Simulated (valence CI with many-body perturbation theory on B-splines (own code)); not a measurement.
## Energy levels of Og LXVIII

Method: relativistic CI+MBPT: five valence electrons over a frozen Dirac-Fock core [Kr] 4d10, a basis of 7 s, 7 p, 7 d, 7 f, 4 g, 2 h functions for each j, with the one-electron correlation potential Σ1 (screened to all orders), the two-electron term Σ2, the three-electron term Σ3, Breit, model QED; selected single and double excitations, second order for the rest, scaled by the run's own slope (own B-spline code, finite nucleus).

No measured spectrum was set against this ion. As an estimate, large intervals hold to a few tenths of a per cent, small ones and those within an open d or f shell to about a per cent. Among the levels kept, up to 980 cm⁻¹ of a level comes from second order outside the variational space, and about a tenth of that is noise between levels of different J, which matters for small intervals. Only levels of the ground parity were solved; by the run's estimate the other parity begins above the list, which can be wrong where configurations are misplaced. The start configuration was taken from a lighter ion of the sequence.

Levels 1 to 45 of 191, with energies above the lowest level, (4f5/2^5) J=5/2. "Leading %" is the weight of the configuration and term that name the level; weights of strongly mixed levels are sums over their largest components and can fall short. In the jj column 3d3/2^4 stands for four electrons in 3d with j = 3/2. Lifetimes count E1, E2, E3, M1 and M2 decay at the calculated energies, and are blank where another channel may lead or the interval is too uncertain; long ones can be off by a factor of two.

```tsv
No.	Configuration	Term	J	E (eV)	Leading %	Second component	Lifetime	Leading jj
1	4f⁵	⁴G°	5/2	0.00	33	24 % 4f⁵ ²F°		4f5/2^5 (99 %)
2	4f⁵	⁴G°	7/2	51.71	41	32 % 4f⁵ ⁶H°	401 ns	4f5/2^4 4f7/2 (99 %)
3	4f⁵	⁶H°	5/2	53.60	28	16 % 4f⁵ ⁴G°	470 ns	4f5/2^4 4f7/2 (98 %)
4	4f⁵	⁴F°	3/2	54.77	39	25 % 4f⁵ ⁶F°	774 ns	4f5/2^4 4f7/2 (99 %)
5	4f⁵	²L°	15/2	57.75	31	24 % 4f⁵ ²K°		4f5/2^4 4f7/2 (99 %)
6	4f⁵	⁴D°	1/2	57.79	37	36 % 4f⁵ ²P°	1.10 ms	4f5/2^4 4f7/2 (98 %)
7	4f⁵	²H°	9/2	60.13	27	16 % 4f⁵ ²G°	214 μs	4f5/2^4 4f7/2 (98 %)
8	4f⁵	²I°	11/2	61.76	23	18 % 4f⁵ ⁴I°	40.3 ms	4f5/2^4 4f7/2 (98 %)
9	4f⁵	²K°	13/2	62.66	26	20 % 4f⁵ ⁴L°	2.26 ms	4f5/2^4 4f7/2 (98 %)
10	4f⁵	²G°	7/2	66.23	24	15 % 4f⁵ ⁴G°	18.7 μs	4f5/2^4 4f7/2 (96 %)
11	4f⁵	²H°	9/2	69.70	21	18 % 4f⁵ ²G°	170 μs	4f5/2^4 4f7/2 (96 %)
12	4f⁵	²D°	5/2	71.92	21	20 % 4f⁵ ²F°	6.14 μs	4f5/2^4 4f7/2 (98 %)
13	4f⁵	²H°	11/2	74.12	26	22 % 4f⁵ ²I°		4f5/2^4 4f7/2 (96 %)
14	4f⁵	⁴P°	3/2	74.87	25	22 % 4f⁵ ²P°	30.8 μs	4f5/2^4 4f7/2 (98 %)
15	4f⁵	²F°	7/2	90.55	27	25 % 4f⁵ ⁴D°	15.0 μs	4f5/2^4 4f7/2 (96 %)
16	4f⁵	⁶H°	9/2	107.44	44	24 % 4f⁵ ⁴G°	230 ns	4f5/2^3 4f7/2^2 (98 %)
17	4f⁵	⁶F°	5/2	109.65	34	25 % 4f⁵ ²F°	223 ns	4f5/2^3 4f7/2^2 (98 %)
18	4f⁵	⁶F°	7/2	110.40	23	22 % 4f⁵ ⁶H°	273 ns	4f5/2^3 4f7/2^2 (96 %)
19	4f⁵	⁴M°	15/2	110.44	36	32 % 4f⁵ ⁴I°	457 ns	4f5/2^3 4f7/2^2 (99 %)
20	4f⁵	⁴F°	3/2	111.60	43	30 % 4f⁵ ⁶F°	332 ns	4f5/2^3 4f7/2^2 (99 %)
21	4f⁵	⁶F°	1/2	111.73	48	44 % 4f⁵ ²P°	315 ns	4f5/2^3 4f7/2^2 (98 %)
22	4f⁵	⁶H°	11/2	111.81	36	19 % 4f⁵ ⁴K°	441 ns	4f5/2^3 4f7/2^2 (96 %)
23	4f⁵	⁴M°	17/2	112.59	50	22 % 4f⁵ ²L°	673 ns	4f5/2^3 4f7/2^2 (100 %)
24	4f⁵	⁴L°	13/2	112.78	28	23 % 4f⁵ ⁶H°	493 ns	4f5/2^3 4f7/2^2 (97 %)
25	4f⁵	⁴F°	5/2	114.41	21	19 % 4f⁵ ⁴P°	347 ns	4f5/2^3 4f7/2^2 (97 %)
26	4f⁵	⁴G°	7/2	116.41	36	18 % 4f⁵ ⁴H°	634 ns	4f5/2^3 4f7/2^2 (98 %)
27	4f⁵	⁴I°	9/2	116.64	25	22 % 4f⁵ ⁶F°	563 ns	4f5/2^3 4f7/2^2 (96 %)
28	4f⁵	²N°	21/2	117.05	46	38 % 4f⁵ ²O°		4f5/2^3 4f7/2^2 (100 %)
29	4f⁵	⁴L°	15/2	117.47	45	22 % 4f⁵ ⁴K°	1.01 μs	4f5/2^3 4f7/2^2 (99 %)
30	4f⁵	²N°	19/2	117.50	39	26 % 4f⁵ ²M°	1.26 ms	4f5/2^3 4f7/2^2 (98 %)
31	4f⁵	⁴P°	3/2	117.95	39	24 % 4f⁵ ⁶P°	700 ns	4f5/2^3 4f7/2^2 (99 %)
32	4f⁵	²M°	17/2	118.41	54	29 % 4f⁵ ²L°	405 μs	4f5/2^3 4f7/2^2 (99 %)
33	4f⁵	⁴H°	9/2	118.62	36	19 % 4f⁵ ²H°	817 ns	4f5/2^3 4f7/2^2 (97 %)
34	4f⁵	⁴K°	13/2	118.81	27	25 % 4f⁵ ²K°	901 ns	4f5/2^3 4f7/2^2 (99 %)
35	4f⁵	²H°	11/2	118.89	25	23 % 4f⁵ ⁴K°	1.21 μs	4f5/2^3 4f7/2^2 (98 %)
36	4f⁵	²K°	13/2	120.17	31	25 % 4f⁵ ⁴K°		4f5/2^3 4f7/2^2 (99 %)
37	4f⁵	⁴I°	9/2	121.61	26	19 % 4f⁵ ⁴F°	552 ns	4f5/2^3 4f7/2^2 (98 %)
38	4f⁵	⁴G°	11/2	121.84	27	21 % 4f⁵ ⁶F°	573 ns	4f5/2^3 4f7/2^2 (94 %)
39	4f⁵	⁴G°	5/2	123.01	35	25 % 4f⁵ ²F°	1.20 μs	4f5/2^3 4f7/2^2 (97 %)
40	4f⁵	²K°	15/2	123.67	41	25 % 4f⁵ ²L°	2.57 μs	4f5/2^3 4f7/2^2 (99 %)
41	4f⁵	²F°	7/2	124.57	28	22 % 4f⁵ ⁴F°	880 ns	4f5/2^3 4f7/2^2 (97 %)
42	4f⁵	²H°	11/2	125.85	30	24 % 4f⁵ ²I°	896 ns	4f5/2^3 4f7/2^2 (98 %)
43	4f⁵	⁴G°	5/2	125.97	44	16 % 4f⁵ ⁶P°	400 ns	4f5/2^3 4f7/2^2 (98 %)
44	4f⁵	⁴H°	7/2	127.24	35	34 % 4f⁵ ²G°		4f5/2^3 4f7/2^2 (98 %)
45	4f⁵	²D°	3/2	127.40	31	17 % 4f⁵ ⁴F°	749 ns	4f5/2^3 4f7/2^2 (99 %)
```

Where two levels of one J and parity lie close, their mixing, g and order are uncertain.

The ionisation energy to 4f⁴ ³H4 of the next ion comes out as 4689.8 eV. All 191 levels together are meant to be complete up to 281.32 eV.

Timing: the calculation behind this took 4.1 min (wall time) on one thread of Intel Xeon at 2.3 GHz. The host was shared with other jobs.
